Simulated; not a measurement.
A set of 12 reactions (redistribution), with CCSD(T)/CBS values in kJ/mol:

| reaction | ΔE |
| --- | --- |
| `[BH2][GeH2][O]C` + `[SiH3]C[SiH2][SeH]` → `C[O][GeH2][SeH]` + `B[SiH2]C[SiH3]` | 13.1 |
| `C[O][Ge]([OH])([SiH3])[Cl]` + `O[SiH2][SiH](F)Cl` → `O[SiH2][SiH]([SiH3])Cl` + `C[O][Ge]([OH])([F])[Cl]` | 86.1 |
| `Cl[SiH](Cl)[GeH3]` + `CB1CS1` → `C[SiH](Cl)[GeH3]` + `ClB1CS1` | 27.1 |
| `CS[SiH](N)Cl` + `C[SiH2]B(F)F` → `CS[SiH](F)Cl` + `C[SiH2]B(N)F` | -51.3 |
| `FC[BH][SnH3]` + `[CH3][Al]([CH3])[NH2]` → `NBCF` + `[CH3][Al]([CH3])[SnH3]` | -100.3 |
| `[SiH3][O][SnH3]` + `[NH2][Al]([Br])[Br]` → `N[SiH2][O][SnH3]` + `[Br][AlH][Br]` | 25.5 |
| `C[O][Ge]([OH])([SiH3])[Cl]` + `[SiH3][CH2][AlH][Cl]` → `C[O][Ge]([OH])([Cl])[Cl]` + `[SiH3][CH2][AlH][SiH3]` | 123.3 |
| `N#CB(Cl)Cl` + `C[Si](O)(S)Cl` → `SB(Cl)Cl` + `C[Si](O)(Cl)C#N` | -14.1 |
| `[NH2][Ge][OH]` + `[SH][SnH2][Cl]` → `[NH2][Ge][SH]` + `[OH][SnH2][Cl]` | 18.6 |
| `C=NB(O)F` + `[OH][Sn]([OH])([F])[Cl]` → `C=NB(F)F` + `[OH][Sn]([OH])([OH])[Cl]` | 9.4 |
| `CNB(N)O` + `C[O][SnH]([Cl])[O]C` → `COB(N)O` + `C[NH][SnH]([Cl])[O]C` | -13.3 |
| `[CH3][GeH]([OH])[BH]O` + `O[SiH](F)[SeH]` → `[CH3][GeH]([OH])[SeH]` + `OB[SiH](O)F` | 6.6 |

Computed with an electronic-structure code on PBE0-D4/def2-TZVP structures; ΔE is electronic, products minus reactants. CBS: MP2 limit from def2 TZ/QZ plus the TZ coupled-cluster correction, frozen cores. This one scheme is used for every species. DFT in def2-TZVPP. B3LYP here is the variant with VWN-RPA as its local correlation; programs differ in this. def2 core potentials past Kr. For Br, Ge, Se, Sn outer-core shells are correlated without core-valence functions, which leaves a few kJ/mol of doubt a bond. Scalar relativity is left out up to krypton. One conformer a species, not always the lowest.

Give the mean, mean absolute and largest difference (level minus CCSD(T)/CBS, kJ/mol) for: PBE0-D4, ωB97X-V, ωB97M-V, B2PLYP, PBE, B3LYP, HF/def2-TZVPP, MP2/def2-TZVPP, SCS-MP2/def2-TZVPP, CCSD/def2-TZVPP, CCSD(T)/def2-TZVPP, HF/def2-QZVPP, HF/CBS(def2), CCSD/CBS(def2). (Best estimate.)

Computed: 
```tsv
level	mean	mean absolute	largest
PBE0-D4	-2.8	3.7	-10.3
ωB97X-V	-1.1	2.5	-6.5
ωB97M-V	0.2	1.3	3.7
B2PLYP	-0.9	2.1	-6.7
PBE	-3.2	5.1	-11.3
B3LYP	-0.9	3.3	-9.3
HF/def2-TZVPP	-1.0	4.9	-13.2
MP2/def2-TZVPP	-0.8	2.2	3.8
SCS-MP2/def2-TZVPP	-1.0	2.8	4.9
CCSD/def2-TZVPP	-1.7	3.4	-6.4
CCSD(T)/def2-TZVPP	-2.2	3.3	-7.1
HF/def2-QZVPP	-0.6	5.1	-13.3
HF/CBS(def2)	-0.5	5.1	-13.3
CCSD/CBS(def2)	0.5	0.8	2.0
```

The largest T1 diagnostic in the set is 0.014, for `[NH2][Ge][OH]` (customary mark 0.02).

CCSD(T)/CBS is a level of theory with its own doubt, and the functionals carry their triple-zeta basis error, so these figures describe this set and don't rank the functionals.

Wall times of runs on species here (4 to 14 atoms): PBE0-D4/def2-TZVPP single point (47 runs), 1.1 to 13 s each on 2 to 4 threads, plus one NVIDIA H100 GPU for 4 of the runs; B97M-V/def2-TZVPP single point (27 runs), 3 to 20 s each on 2 to 4 threads; wB97X-V/def2-TZVPP single point (47 runs), 2.7 to 28 s each on 2 to 4 threads, plus one NVIDIA H100 GPU for 4 of the runs; MP2/def2-QZVPP single point (46 runs), 5.5 to 47 s each on 2 to 4 threads, plus one NVIDIA H100 GPU for 6 of the runs; PBE0-D4/def2-TZVP relaxation (47 runs), 8 s to 2.5 min each on 2 to 4 threads, plus one NVIDIA H100 GPU for 6 of the runs; PBE0-D4/def2-TZVP vibrational analysis (27 runs), 29 s to 5.2 min each on 2 to 4 threads. They ran on various AMD EPYC, Arm Neoverse and Intel Xeon processors (where recorded). Some hosts and some GPUs were shared, and the program was a development build.
